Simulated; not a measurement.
Nudged elastic band run: ClH₅OSi₂

input.yaml

```yaml
crystal:
  periodic: [false, false, false]
  atoms:
    - { symbol: Si, position_ang: [0.40661, 1.53367, 0.265014] }
    - { symbol: O, position_ang: [-0.397809, 0.176376, -0.266008] }
    - { symbol: Si, position_ang: [-0.557086, -1.454344, -0.358806] }
    - { symbol: Cl, position_ang: [1.123473, -2.369204, 0.434938] }
    - { symbol: H, position_ang: [0.679941, 2.413811, -0.90506] }
    - { symbol: H, position_ang: [1.690156, 1.147478, 0.918156] }
    - { symbol: H, position_ang: [-0.454773, 2.258871, 1.241178] }
    - { symbol: H, position_ang: [-1.731532, -1.89436, 0.435423] }
    - { symbol: H, position_ang: [-0.67048, -1.858597, -1.781836] }
basis:
  gaussian: { orbitals: def2-SVP }
hamiltonian:
  xc: r2scan
  dispersion: d4
neb:
  order_check: false
  images: 7
  f_tol: 0.05
  max_iterations: 57
  spring: 50.0
  final_atoms:
    - { symbol: Si, position_ang: [0.27585286, 1.37917974, 0.29310734] }
    - { symbol: O, position_ang: [-0.34657137, -0.00440144, -0.54385741] }
    - { symbol: Si, position_ang: [-0.73850384, -1.6074727, 0.6465864] }
    - { symbol: Cl, position_ang: [1.08753928, -2.51860681, -0.08733202] }
    - { symbol: H, position_ang: [0.73784688, 2.29906585, -0.78106662] }
    - { symbol: H, position_ang: [1.39872089, 0.97090789, 1.17289818] }
    - { symbol: H, position_ang: [-0.87004, 1.93312606, 1.04741051] }
    - { symbol: H, position_ang: [0.17246943, -0.3319572, -1.30232085] }
    - { symbol: H, position_ang: [-1.62881414, -2.1661404, -0.46242653] }
  initial_path:
    images:
      - { positions_ang: [[0.40661, 1.53367, 0.265014], [-0.397809, 0.176376, -0.266008], [-0.557086, -1.454344, -0.358806], [1.123473, -2.369204, 0.434938], [0.679941, 2.413811, -0.90506], [1.690156, 1.147478, 0.918156], [-0.454773, 2.258871, 1.241178], [-1.731532, -1.89436, 0.435423], [-0.67048, -1.858597, -1.781836]] }
      - { positions_ang: [[0.39923791, 1.49108792, 0.27755681], [-0.22605469, 0.07247068, -0.14176682], [-0.58657486, -1.443179, -0.3839712], [0.90982676, -2.57481329, 0.35208245], [0.62324525, 2.29747836, -0.95213157], [1.64132099, 1.32760236, 0.96546376], [-0.56477338, 2.17172306, 1.16047671], [-1.44717949, -1.67007943, 0.51130804], [-0.66054848, -1.71858967, -1.80601918]] }
      - { positions_ang: [[0.39186582, 1.44850584, 0.29009963], [-0.05430039, -0.03143464, -0.01752564], [-0.61606372, -1.432014, -0.40913641], [0.69618051, -2.78042258, 0.2692269], [0.5665495, 2.18114573, -0.99920313], [1.59248599, 1.50772671, 1.01277152], [-0.67477376, 2.08457513, 1.07977542], [-1.16282699, -1.44579886, 0.58719308], [-0.65061697, -1.57858233, -1.83020236]] }
      - { positions_ang: [[0.38449373, 1.40592376, 0.30264244], [0.11745392, -0.13533995, 0.10671555], [-0.64555258, -1.420849, -0.43430161], [0.48253427, -2.98603187, 0.18637135], [0.50985375, 2.06481309, -1.0462747], [1.54365098, 1.68785107, 1.06007928], [-0.78477414, 1.99742719, 0.99907413], [-0.87847448, -1.22151829, 0.66307811], [-0.64068545, -1.438575, -1.85438555]] }
      - { positions_ang: [[0.37712164, 1.36334168, 0.31518526], [0.28920822, -0.23924527, 0.23095673], [-0.67504144, -1.409684, -0.45946682], [0.26888803, -3.19164116, 0.1035158], [0.45315799, 1.94848046, -1.09334627], [1.49481597, 1.86797542, 1.10738703], [-0.89477452, 1.91027925, 0.91837284], [-0.59412197, -0.99723772, 0.73896315], [-0.63075393, -1.29856766, -1.87856873]] }
      - { positions_ang: [[0.35180445, 1.36730119, 0.30966578], [0.13026333, -0.18053431, 0.03725319], [-0.69090704, -1.45913117, -0.18295352], [0.47355084, -3.02338257, 0.05580385], [0.52433022, 2.03612681, -1.01527636], [1.4707922, 1.64370854, 1.12376482], [-0.88859089, 1.91599096, 0.95063226], [-0.40247412, -0.83091759, 0.22864215], [-0.88026898, -1.51546085, -1.52453318]] }
      - { positions_ang: [[0.32648725, 1.37126071, 0.3041463], [-0.02868157, -0.12182335, -0.15645034], [-0.70677264, -1.50857835, 0.09355979], [0.67821366, -2.85512399, 0.00809189], [0.59550244, 2.12377316, -0.93720644], [1.44676843, 1.41944165, 1.14014261], [-0.88240726, 1.92170266, 0.98289168], [-0.21082627, -0.66459746, -0.28167885], [-1.12978404, -1.73235403, -1.17049763]] }
      - { positions_ang: [[0.30117006, 1.37522023, 0.29862682], [-0.18762647, -0.06311239, -0.35015388], [-0.72263824, -1.55802552, 0.37007309], [0.88287647, -2.6868654, -0.03962006], [0.66667466, 2.21141951, -0.85913653], [1.42274466, 1.19517477, 1.1565204], [-0.87622363, 1.92741436, 1.0151511], [-0.01917842, -0.49827733, -0.79199985], [-1.37929909, -1.94924722, -0.81646208]] }
      - { positions_ang: [[0.27585286, 1.37917974, 0.29310734], [-0.34657137, -0.00440144, -0.54385741], [-0.73850384, -1.6074727, 0.6465864], [1.08753928, -2.51860681, -0.08733202], [0.73784688, 2.29906585, -0.78106662], [1.39872089, 0.97090789, 1.17289818], [-0.87004, 1.93312606, 1.04741051], [0.17246943, -0.3319572, -1.30232085], [-1.62881414, -2.1661404, -0.46242653]] }
```

Run as:

```bash
$ dft run input.yaml --threads 2 --pin off --max-ram 3072MiB --backend cpu --events-out ev --progress --plain --runs-dir out
```

Output, in part (warnings, iteration lines, the closing report on the highest movable image, with atoms numbered from 0):

```
NEB end point (image 0): max|allowed force component| = 8.201e-3 eV/Å (the criterion of neb.relax_end_points is 1.000e-2)
NEB end point (image 8): max|allowed force component| = 1.575e-2 eV/Å (the criterion of neb.relax_end_points is 1.000e-2)
NEB iter   1: max|band force component| = 8.482e1 eV/Å  barrier→ = 23.3059 eV  barrier← = 20.8380 eV  Δτ_max = 0.1989 Å  (232 SCF iters)
NEB iter   2: max|band force component| = 2.276e1 eV/Å  barrier→ = 11.4182 eV  barrier← = 8.9503 eV  Δτ_max = 0.1970 Å  (230 SCF iters)
NEB iter   3: max|band force component| = 1.589e1 eV/Å  barrier→ = 8.9566 eV  barrier← = 6.4887 eV  Δτ_max = 0.2000 Å  (222 SCF iters)
NEB iter   4: max|band force component| = 1.078e1 eV/Å  barrier→ = 7.3774 eV  barrier← = 4.9095 eV  Δτ_max = 0.1985 Å  (221 SCF iters)
NEB iter   5: max|band force component| = 6.937e0 eV/Å  barrier→ = 6.2324 eV  barrier← = 3.7645 eV  Δτ_max = 0.1995 Å  (235 SCF iters)
NEB iter   6: max|band force component| = 3.345e0 eV/Å  barrier→ = 4.8319 eV  barrier← = 2.3639 eV  Δτ_max = 0.2000 Å  (228 SCF iters)
NEB iter   7: max|band force component| = 2.399e0 eV/Å  barrier→ = 4.3197 eV  barrier← = 1.8518 eV  Δτ_max = 0.1988 Å  (222 SCF iters)
NEB iter   8: max|band force component| = 3.895e0 eV/Å  barrier→ = 4.1197 eV  barrier← = 1.6518 eV  Δτ_max = 0.0995 Å  (219 SCF iters)
NEB iter   9: max|band force component| = 2.288e0 eV/Å  barrier→ = 3.8966 eV  barrier← = 1.4287 eV  Δτ_max = 0.1010 Å  (207 SCF iters)
NEB iter  10: max|band force component| = 1.155e0 eV/Å  barrier→ = 3.6239 eV  barrier← = 1.1559 eV  Δτ_max = 0.1989 Å  (206 SCF iters)
NEB iter  11: max|band force component| = 1.257e0 eV/Å  barrier→ = 3.3805 eV  barrier← = 0.9126 eV  Δτ_max = 0.1009 Å  (206 SCF iters)
NEB iter  12: max|band force component| = 7.187e-1 eV/Å  barrier→ = 3.2804 eV  barrier← = 0.8125 eV  Δτ_max = 0.1981 Å  (200 SCF iters)
NEB iter  13: max|band force component| = 8.680e-1 eV/Å  barrier→ = 3.2546 eV  barrier← = 0.7867 eV  Δτ_max = 0.1020 Å  (205 SCF iters)
NEB iter  14: max|band force component| = 8.545e-1 eV/Å  barrier→ = 3.1996 eV  barrier← = 0.7317 eV  Δτ_max = 0.1008 Å  (204 SCF iters)
NEB iter  15: max|band force component| = 5.910e-1 eV/Å  barrier→ = 3.1269 eV  barrier← = 0.6590 eV  Δτ_max = 0.2000 Å  (204 SCF iters)
NEB iter  16: max|band force component| = 1.271e0 eV/Å  barrier→ = 3.5331 eV  barrier← = 1.0652 eV  Δτ_max = 0.1000 Å  (218 SCF iters)
NEB iter  17: max|band force component| = 2.007e0 eV/Å  barrier→ = 3.2857 eV  barrier← = 0.8178 eV  CI = image 3  Δτ_max = 0.2000 Å  (203 SCF iters)
NEB iter  18: max|band force component| = 7.742e-1 eV/Å  barrier→ = 3.4239 eV  barrier← = 0.9560 eV  CI = image 3  Δτ_max = 0.2000 Å  (209 SCF iters)
NEB iter  19: max|band force component| = 4.790e-1 eV/Å  barrier→ = 3.3680 eV  barrier← = 0.9001 eV  CI = image 3  Δτ_max = 0.2000 Å  (212 SCF iters)
NEB iter  20: max|band force component| = 3.547e-1 eV/Å  barrier→ = 3.3490 eV  barrier← = 0.8811 eV  CI = image 3  Δτ_max = 0.2000 Å  (209 SCF iters)
NEB iter  21: max|band force component| = 7.402e-1 eV/Å  barrier→ = 3.3455 eV  barrier← = 0.8775 eV  CI = image 3  Δτ_max = 0.1001 Å  (209 SCF iters)
NEB iter  22: max|band force component| = 1.882e-1 eV/Å  barrier→ = 3.3407 eV  barrier← = 0.8728 eV  CI = image 3  Δτ_max = 0.1862 Å  (202 SCF iters)
NEB iter  23: max|band force component| = 1.077e-1 eV/Å  barrier→ = 3.3404 eV  barrier← = 0.8725 eV  CI = image 3  Δτ_max = 0.0804 Å  (210 SCF iters)
NEB iter  24: max|band force component| = 1.562e-1 eV/Å  barrier→ = 3.3402 eV  barrier← = 0.8723 eV  CI = image 3  Δτ_max = 0.0402 Å  (205 SCF iters)
NEB iter  25: max|band force component| = 8.988e-2 eV/Å  barrier→ = 3.3400 eV  barrier← = 0.8720 eV  CI = image 3  Δτ_max = 0.0402 Å  (207 SCF iters)
NEB iter  26: max|band force component| = 1.355e-1 eV/Å  barrier→ = 3.3396 eV  barrier← = 0.8717 eV  CI = image 3  Δτ_max = 0.0201 Å  (207 SCF iters)
NEB iter  27: max|band force component| = 5.166e-2 eV/Å  barrier→ = 3.3392 eV  barrier← = 0.8712 eV  CI = image 3  Δτ_max = 0.0404 Å  (209 SCF iters)
NEB iter  28: max|band force component| = 2.693e-1 eV/Å  barrier→ = 3.3383 eV  barrier← = 0.8704 eV  CI = image 3  Δτ_max = 0.0201 Å  (206 SCF iters)
NEB iter  29: max|band force component| = 6.308e-2 eV/Å  barrier→ = 3.3377 eV  barrier← = 0.8698 eV  CI = image 3  Δτ_max = 0.0403 Å  (210 SCF iters)
NEB iter  30: max|band force component| = 4.680e-2 eV/Å  barrier→ = 3.3363 eV  barrier← = 0.8684 eV  CI = image 3  Δτ_max = 0.0000 Å  (389 SCF iters)
Total energy: -30392.57782286 eV, -1116.9066341608 hartree
Atom 0 at     0.401305     1.362638     0.302070 Å, force    -0.001796    -0.010644     0.006159 eV/Å
Atom 1 at    -0.566271     0.128640    -0.372963 Å, force     0.004564    -0.002092    -0.017690 eV/Å
Atom 2 at    -0.739736    -1.752415    -0.408758 Å, force     0.004039    -0.001614     0.002567 eV/Å
Atom 3 at     0.910710    -2.419048     0.704596 Å, force    -0.000885     0.000496     0.007588 eV/Å
Atom 4 at     0.569193     2.430651    -0.719829 Å, force    -0.006551     0.004060     0.002092 eV/Å
Atom 5 at     1.718237     0.796688     0.695180 Å, force     0.002035     0.001933    -0.007415 eV/Å
Atom 6 at    -0.318761     1.896936     1.490030 Å, force     0.002864    -0.002044     0.008486 eV/Å
Atom 7 at    -1.563400    -0.411605     0.110653 Å, force    -0.002761     0.010511    -0.003624 eV/Å
Atom 8 at    -0.322777    -2.078783    -1.817980 Å, force    -0.001510    -0.000605     0.001837 eV/Å
Dipole moment:    -0.069618     0.400159    -0.034606 e Å
```

The run converged. The profile has 2 maxima (images 3, 6) with wells between them (image 4): this band takes more than one step, which may be the mechanism or a detour left from its start path. Neighbouring images differ by up to 2.5 eV, so the band resolves the path poorly. Another band between the same ends (7 images) ends at a top of the same energy, where a vibrational analysis finds 1 clearly imaginary mode. The orbitals stay closed-shell, which can raise the energy where a bond breaks towards radicals; this wasn't checked here.

Final band (atoms are numbered from 1 in the order of the input):

```json
{"image": "0", "path coordinate (Å)": "0.00", "energy (eV)": "0.00", "Si3–H8 (Å)": "1.48", "O2–H8 (Å)": "2.56"}
{"image": "1", "path coordinate (Å)": "0.78", "energy (eV)": "0.00", "Si3–H8 (Å)": "1.49", "O2–H8 (Å)": "2.57"}
{"image": "2", "path coordinate (Å)": "1.55", "energy (eV)": "0.83", "Si3–H8 (Å)": "1.48", "O2–H8 (Å)": "2.04"}
{"image": "3", "path coordinate (Å)": "2.33", "energy (eV)": "3.34", "Si3–H8 (Å)": "1.66", "O2–H8 (Å)": "1.23"}
{"image": "4", "path coordinate (Å)": "3.46", "energy (eV)": "2.54", "Si3–H8 (Å)": "2.48", "O2–H8 (Å)": "0.97"}
{"image": "5", "path coordinate (Å)": "4.59", "energy (eV)": "2.61", "Si3–H8 (Å)": "2.53", "O2–H8 (Å)": "0.97"}
{"image": "6", "path coordinate (Å)": "5.72", "energy (eV)": "2.62", "Si3–H8 (Å)": "2.60", "O2–H8 (Å)": "0.97"}
{"image": "7", "path coordinate (Å)": "6.85", "energy (eV)": "2.53", "Si3–H8 (Å)": "2.58", "O2–H8 (Å)": "0.97"}
{"image": "8", "path coordinate (Å)": "7.98", "energy (eV)": "2.47", "Si3–H8 (Å)": "2.50", "O2–H8 (Å)": "0.98"}
```

Run time: 9.9 min on 2 threads of AMD EPYC 7R43 64-Core Processor (Zen 3) (shared host), peak memory 0.17 GiB.
